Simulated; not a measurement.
**Nudged elastic band run: CH₉FOSi₃**

input.yaml

```yaml
crystal:
  periodic: [false, false, false]
  atoms:
    - { symbol: F, position_ang: [-2.219778, -0.42607, 0.606173] }
    - { symbol: C, position_ang: [-1.630708, -0.8706, -0.605704] }
    - { symbol: Si, position_ang: [0.275284, -0.590448, -0.728533] }
    - { symbol: Si, position_ang: [1.290704, -1.316439, 1.177918] }
    - { symbol: O, position_ang: [0.650112, 1.002091, -1.201653] }
    - { symbol: Si, position_ang: [0.169394, 2.29564, -0.206054] }
    - { symbol: H, position_ang: [-2.13263, -0.368367, -1.467169] }
    - { symbol: H, position_ang: [-1.828459, -1.9622, -0.733203] }
    - { symbol: H, position_ang: [0.712636, -1.400508, -1.849273] }
    - { symbol: H, position_ang: [1.107066, -2.744095, 1.310286] }
    - { symbol: H, position_ang: [0.748108, -0.689861, 2.361637] }
    - { symbol: H, position_ang: [2.71208, -1.054513, 1.151622] }
    - { symbol: H, position_ang: [0.732935, 2.192965, 1.128101] }
    - { symbol: H, position_ang: [-1.2733, 2.385393, -0.075136] }
    - { symbol: H, position_ang: [0.664856, 3.496212, -0.839514] }
magnetization:
  spin_polarized: true
basis:
  gaussian: { orbitals: STO-3G }
hamiltonian:
  xc: b3lyp
neb:
  order_check: false
  images: 7
  f_tol: 0.03
  max_iterations: 24
  final_atoms:
    - { symbol: F, position_ang: [-1.25755621, 0.39766, 0.4842429] }
    - { symbol: C, position_ang: [-1.40388347, -0.77485603, -0.38433868] }
    - { symbol: Si, position_ang: [0.36159459, -1.22725164, -1.11203385] }
    - { symbol: Si, position_ang: [1.23703862, -1.75069628, 0.98635794] }
    - { symbol: O, position_ang: [0.71193038, 0.61961152, -0.88586535] }
    - { symbol: Si, position_ang: [-0.26863125, 1.9814199, -0.30778211] }
    - { symbol: H, position_ang: [-2.15282317, -0.47326198, -1.15223752] }
    - { symbol: H, position_ang: [-1.88432378, -1.55877552, 0.23827698] }
    - { symbol: H, position_ang: [1.39019981, 0.95778429, -1.54444925] }
    - { symbol: H, position_ang: [0.77542146, -3.03882892, 1.46425231] }
    - { symbol: H, position_ang: [0.93379579, -0.82328267, 2.06216984] }
    - { symbol: H, position_ang: [2.6826885, -1.849577, 0.990257] }
    - { symbol: H, position_ang: [-0.22704416, 2.32132379, 1.09799638] }
    - { symbol: H, position_ang: [-1.52893125, 2.20105314, -0.98623435] }
    - { symbol: H, position_ang: [0.60882414, 2.9668774, -0.92111424] }
  initial_path:
    images:
      - { positions_ang: [[-2.219778, -0.42607, 0.606173], [-1.630708, -0.8706, -0.605704], [0.275284, -0.590448, -0.728533], [1.290704, -1.316439, 1.177918], [0.650112, 1.002091, -1.201653], [0.169394, 2.29564, -0.206054], [-2.13263, -0.368367, -1.467169], [-1.828459, -1.9622, -0.733203], [0.712636, -1.400508, -1.849273], [1.107066, -2.744095, 1.310286], [0.748108, -0.689861, 2.361637], [2.71208, -1.054513, 1.151622], [0.732935, 2.192965, 1.128101], [-1.2733, 2.385393, -0.075136], [0.664856, 3.496212, -0.839514]] }
      - { positions_ang: [[-2.18117479, -0.4325385, 0.58799318], [-1.63017253, -0.92325678, -0.59445126], [0.24148166, -0.61793675, -0.73872917], [1.29539774, -1.36067088, 1.16971111], [0.61666587, 0.97710812, -1.15529337], [0.17480761, 2.31949723, -0.22778151], [-2.14304351, -0.46542848, -1.45760096], [-1.81489204, -2.00360447, -0.6519938], [0.7348103, -1.0837789, -1.81036165], [1.06132216, -2.79404789, 1.32175174], [0.75721374, -0.70625687, 2.36616405], [2.71658799, -1.12765203, 1.12261099], [0.68524929, 2.23233809, 1.12583187], [-1.27564801, 2.45896605, -0.15402633], [0.73969454, 3.47646207, -0.87432689]] }
      - { positions_ang: [[-2.14257158, -0.439007, 0.56981336], [-1.62963705, -0.97591355, -0.58319852], [0.20767931, -0.64542551, -0.74892534], [1.30009147, -1.40490275, 1.16150421], [0.58321973, 0.95212523, -1.10893375], [0.18022121, 2.34335447, -0.24950901], [-2.15345702, -0.56248997, -1.44803291], [-1.80132508, -2.04500893, -0.57078461], [0.7569846, -0.76704981, -1.7714503], [1.01557832, -2.84400079, 1.33321749], [0.76631947, -0.72265273, 2.37069109], [2.72109599, -1.20079107, 1.09359998], [0.63756357, 2.27171117, 1.12356274], [-1.27799602, 2.53253911, -0.23291667], [0.81453308, 3.45671213, -0.90913978]] }
      - { positions_ang: [[-2.10396838, -0.4454755, 0.55163354], [-1.62910158, -1.02857033, -0.57194578], [0.17387697, -0.67291426, -0.7591215], [1.30478521, -1.44913463, 1.15329732], [0.5497736, 0.92714235, -1.06257412], [0.18563482, 2.3672117, -0.27123652], [-2.16387053, -0.65955145, -1.43846487], [-1.78775812, -2.0864134, -0.48957541], [0.7791589, -0.45032071, -1.73253895], [0.96983448, -2.89395368, 1.34468323], [0.77542521, -0.7390486, 2.37521814], [2.72560398, -1.2739301, 1.06458898], [0.58987786, 2.31108426, 1.12129361], [-1.28034404, 2.60611216, -0.311807], [0.88937162, 3.4369622, -0.94395267]] }
      - { positions_ang: [[-2.06536517, -0.451944, 0.53345373], [-1.62856611, -1.0812271, -0.56069304], [0.14007463, -0.70040302, -0.76931767], [1.30947894, -1.4933665, 1.14509042], [0.51632746, 0.90215947, -1.01621449], [0.19104842, 2.39106893, -0.29296402], [-2.17428404, -0.75661293, -1.42889683], [-1.77419115, -2.12781786, -0.40836621], [0.8013332, -0.13359162, -1.6936276], [0.92409064, -2.94390658, 1.35614897], [0.78453095, -0.75544447, 2.37974519], [2.73011197, -1.34706913, 1.03557797], [0.54219215, 2.35045734, 1.11902448], [-1.28269205, 2.67968521, -0.39069733], [0.96421017, 3.41721227, -0.97876556]] }
      - { positions_ang: [[-1.86341293, -0.239543, 0.52115102], [-1.57239545, -1.00463434, -0.51660445], [0.19545462, -0.83211517, -0.85499672], [1.29136886, -1.55769894, 1.1054073], [0.56522819, 0.83152248, -0.98362721], [0.0761285, 2.28865667, -0.29666854], [-2.16891882, -0.68577519, -1.359732], [-1.80172431, -1.98555728, -0.24670541], [0.94854985, 0.13925236, -1.65633302], [0.88692334, -2.96763716, 1.38317481], [0.82184716, -0.77240402, 2.30035135], [2.7182561, -1.4726961, 1.02424773], [0.34988307, 2.34317395, 1.11376746], [-1.34425185, 2.56002719, -0.53958159], [0.87536366, 3.30462855, -0.96435273]] }
      - { positions_ang: [[-1.66146069, -0.027142, 0.50884831], [-1.51622479, -0.92804157, -0.47251586], [0.25083461, -0.96382733, -0.94067576], [1.27325878, -1.62203139, 1.06572418], [0.61412892, 0.76088549, -0.95103992], [-0.03879142, 2.18624441, -0.30037306], [-2.16355361, -0.61493746, -1.29056718], [-1.82925747, -1.84329669, -0.08504462], [1.0957665, 0.41209633, -1.61903843], [0.84975605, -2.99136775, 1.41020064], [0.85916337, -0.78936357, 2.22095752], [2.70640023, -1.59832307, 1.01291748], [0.157574, 2.33589057, 1.10851043], [-1.40581165, 2.44036918, -0.68846584], [0.78651715, 3.19204483, -0.9499399]] }
      - { positions_ang: [[-1.45950845, 0.185259, 0.49654561], [-1.46005413, -0.8514488, -0.42842727], [0.3062146, -1.09553948, -1.0263548], [1.2551487, -1.68636383, 1.02604106], [0.66302965, 0.69024851, -0.91845264], [-0.15371133, 2.08383216, -0.30407759], [-2.15818839, -0.54409972, -1.22140235], [-1.85679062, -1.70103611, 0.07661618], [1.24298316, 0.68494031, -1.58174384], [0.81258875, -3.01509833, 1.43722648], [0.89647958, -0.80632312, 2.14156368], [2.69454436, -1.72395003, 1.00158724], [-0.03473508, 2.32860718, 1.10325341], [-1.46737145, 2.32071116, -0.83735009], [0.69767065, 3.07946112, -0.93552707]] }
      - { positions_ang: [[-1.25755621, 0.39766, 0.4842429], [-1.40388347, -0.77485603, -0.38433868], [0.36159459, -1.22725164, -1.11203385], [1.23703862, -1.75069628, 0.98635794], [0.71193038, 0.61961152, -0.88586535], [-0.26863125, 1.9814199, -0.30778211], [-2.15282317, -0.47326198, -1.15223752], [-1.88432378, -1.55877552, 0.23827698], [1.39019981, 0.95778429, -1.54444925], [0.77542146, -3.03882892, 1.46425231], [0.93379579, -0.82328267, 2.06216984], [2.6826885, -1.849577, 0.990257], [-0.22704416, 2.32132379, 1.09799638], [-1.52893125, 2.20105314, -0.98623435], [0.60882414, 2.9668774, -0.92111424]] }
```

Launched with:

```bash
$ dft run input.yaml --threads 1 --pin off --max-ram 2048MiB --backend cpu --events-out ev --progress --plain --runs-dir out
```

Output, in part (warnings, iteration lines, the closing report on the highest movable image, with atoms numbered from 0):

```
NEB end point (image 0): max|allowed force component| = 1.763e-2 eV/Å (the criterion of neb.relax_end_points is 1.000e-2)
NEB end point (image 8): max|allowed force component| = 8.851e-3 eV/Å (the criterion of neb.relax_end_points is 1.000e-2)
NEB iter   1: max|band force component| = 1.207e1 eV/Å  barrier→ = 5.4180 eV  barrier← = 3.5440 eV  Δτ_max = 0.2000 Å  (210 SCF iters)
NEB iter   2: max|band force component| = 4.451e0 eV/Å  barrier→ = 4.0074 eV  barrier← = 2.1335 eV  Δτ_max = 0.1973 Å  (181 SCF iters)
NEB iter   3: max|band force component| = 1.688e0 eV/Å  barrier→ = 3.6336 eV  barrier← = 1.7597 eV  Δτ_max = 0.1981 Å  (187 SCF iters)
NEB iter   4: max|band force component| = 1.170e0 eV/Å  barrier→ = 3.4694 eV  barrier← = 1.5954 eV  Δτ_max = 0.2000 Å  (183 SCF iters)
NEB iter   5: max|band force component| = 7.160e-1 eV/Å  barrier→ = 3.1752 eV  barrier← = 1.3013 eV  Δτ_max = 0.2000 Å  (180 SCF iters)
NEB iter   6: max|band force component| = 6.651e-1 eV/Å  barrier→ = 3.0106 eV  barrier← = 1.1366 eV  Δτ_max = 0.1996 Å  (178 SCF iters)
NEB iter   7: max|band force component| = 8.729e-1 eV/Å  barrier→ = 2.9330 eV  barrier← = 1.0591 eV  Δτ_max = 0.1001 Å  (186 SCF iters)
NEB iter   8: max|band force component| = 6.217e-1 eV/Å  barrier→ = 2.9177 eV  barrier← = 1.0437 eV  CI = image 5  Δτ_max = 0.1994 Å  (177 SCF iters)
NEB iter   9: max|band force component| = 9.405e-1 eV/Å  barrier→ = 2.9767 eV  barrier← = 1.1028 eV  CI = image 5  Δτ_max = 0.1988 Å  (178 SCF iters)
NEB iter  10: max|band force component| = 1.201e0 eV/Å  barrier→ = 3.0645 eV  barrier← = 1.1905 eV  CI = image 5  Δτ_max = 0.1982 Å  (178 SCF iters)
NEB iter  11: max|band force component| = 1.344e0 eV/Å  barrier→ = 3.1412 eV  barrier← = 1.2672 eV  CI = image 5  Δτ_max = 0.1990 Å  (176 SCF iters)
NEB iter  12: max|band force component| = 1.372e0 eV/Å  barrier→ = 3.2249 eV  barrier← = 1.3509 eV  CI = image 5  Δτ_max = 0.2000 Å  (179 SCF iters)
NEB iter  13: max|band force component| = 8.887e-1 eV/Å  barrier→ = 3.2850 eV  barrier← = 1.4110 eV  CI = image 5  Δτ_max = 0.1455 Å  (179 SCF iters)
NEB iter  14: max|band force component| = 6.648e-1 eV/Å  barrier→ = 3.3179 eV  barrier← = 1.4439 eV  CI = image 5  Δτ_max = 0.1767 Å  (177 SCF iters)
NEB iter  15: max|band force component| = 2.862e-1 eV/Å  barrier→ = 3.3023 eV  barrier← = 1.4284 eV  CI = image 5  Δτ_max = 0.0311 Å  (177 SCF iters)
NEB iter  16: max|band force component| = 1.754e-1 eV/Å  barrier→ = 3.2980 eV  barrier← = 1.4240 eV  CI = image 5  Δτ_max = 0.0309 Å  (173 SCF iters)
NEB iter  17: max|band force component| = 1.239e-1 eV/Å  barrier→ = 3.2952 eV  barrier← = 1.4212 eV  CI = image 5  Δτ_max = 0.1435 Å  (170 SCF iters)
NEB iter  18: max|band force component| = 1.251e0 eV/Å  barrier→ = 3.2920 eV  barrier← = 1.4181 eV  CI = image 5  Δτ_max = 0.0384 Å  (168 SCF iters)
NEB iter  19: max|band force component| = 1.565e-1 eV/Å  barrier→ = 3.2905 eV  barrier← = 1.4165 eV  CI = image 5  Δτ_max = 0.0335 Å  (176 SCF iters)
NEB iter  20: max|band force component| = 6.533e-2 eV/Å  barrier→ = 3.2895 eV  barrier← = 1.4156 eV  CI = image 5  Δτ_max = 0.0277 Å  (167 SCF iters)
NEB iter  21: max|band force component| = 3.576e-2 eV/Å  barrier→ = 3.2888 eV  barrier← = 1.4148 eV  CI = image 5  Δτ_max = 0.0519 Å  (167 SCF iters)
NEB iter  22: max|band force component| = 5.096e-2 eV/Å  barrier→ = 3.2884 eV  barrier← = 1.4144 eV  CI = image 5  Δτ_max = 0.0200 Å  (160 SCF iters)
NEB iter  23: max|band force component| = 4.703e-2 eV/Å  barrier→ = 3.2882 eV  barrier← = 1.4143 eV  CI = image 5  Δτ_max = 0.0098 Å  (154 SCF iters)
NEB iter  24: max|band force component| = 2.937e-2 eV/Å  barrier→ = 3.2882 eV  barrier← = 1.4142 eV  CI = image 5  Δτ_max = 0.0000 Å  (324 SCF iters)
Total energy: -29223.72435040 eV, -1073.9520613253 hartree
Atom 0 at    -1.573248     0.537710     0.414769 Å, force    -0.001492    -0.008987    -0.001418 eV/Å
Atom 1 at    -1.424511    -0.693901    -0.309405 Å, force    -0.004045     0.008862     0.005569 eV/Å
Atom 2 at     0.454903    -0.841078    -0.758108 Å, force    -0.001195    -0.002892    -0.004228 eV/Å
Atom 3 at     1.381441    -1.939245     1.030380 Å, force    -0.000015     0.002643     0.001054 eV/Å
Atom 4 at     0.899131     0.943457    -0.475962 Å, force    -0.001951     0.003439     0.007532 eV/Å
Atom 5 at    -0.248434     2.253888    -0.398231 Å, force     0.007269     0.000941    -0.004867 eV/Å
Atom 6 at    -2.092023    -0.654235    -1.199929 Å, force     0.000025    -0.001440    -0.001185 eV/Å
Atom 7 at    -1.791570    -1.524486     0.332281 Å, force    -0.000327    -0.002686     0.000755 eV/Å
Atom 8 at     1.008535     0.317498    -1.663863 Å, force     0.002676     0.002222    -0.002346 eV/Å
Atom 9 at     0.846515    -3.279710     1.132456 Å, force    -0.000948     0.000381    -0.000622 eV/Å
Atom 10 at     1.120364    -1.283202     2.295132 Å, force     0.001393    -0.000642     0.000825 eV/Å
Atom 11 at     2.815921    -2.068234     0.906965 Å, force    -0.000189    -0.000080    -0.000787 eV/Å
Atom 12 at    -0.653282     2.642579     0.937455 Å, force    -0.000110    -0.000627    -0.000730 eV/Å
Atom 13 at    -1.345383     2.191056    -1.342337 Å, force    -0.000242    -0.000556     0.000833 eV/Å
Atom 14 at     0.579942     3.347104    -0.872106 Å, force    -0.000846    -0.000578    -0.000385 eV/Å
Dipole moment:    -0.194313    -0.132340    -0.204903 e Å
```

It converged. Neighbouring images differ by up to 2.9 eV, so the band resolves the path poorly. The order of the point at the top wasn't checked. The orbitals were unrestricted but ended closed-shell. Limits of this set-up: minimal basis.

Final band (atoms are numbered from 1 in the order of the input):

```csv
image,path coordinate (Å),energy (kJ/mol),Si3–H9 (Å),O5–H9 (Å)
0,0.00,0.0,1.45,2.49
1,1.01,1.0,1.45,2.50
2,2.03,4.5,1.45,2.51
3,3.04,8.4,1.46,2.54
4,4.06,39.1,1.45,2.36
5,5.07,317.3,1.57,1.35
6,5.76,215.4,2.14,1.02
7,6.45,182.9,2.42,1.01
8,7.14,180.8,2.45,1.00
```

Run time: 35 min on 1 thread of Intel(R) Xeon(R) Processor @ 2.50GHz (Skylake/Cascade Lake) (shared host), peak memory 0.23 GiB.
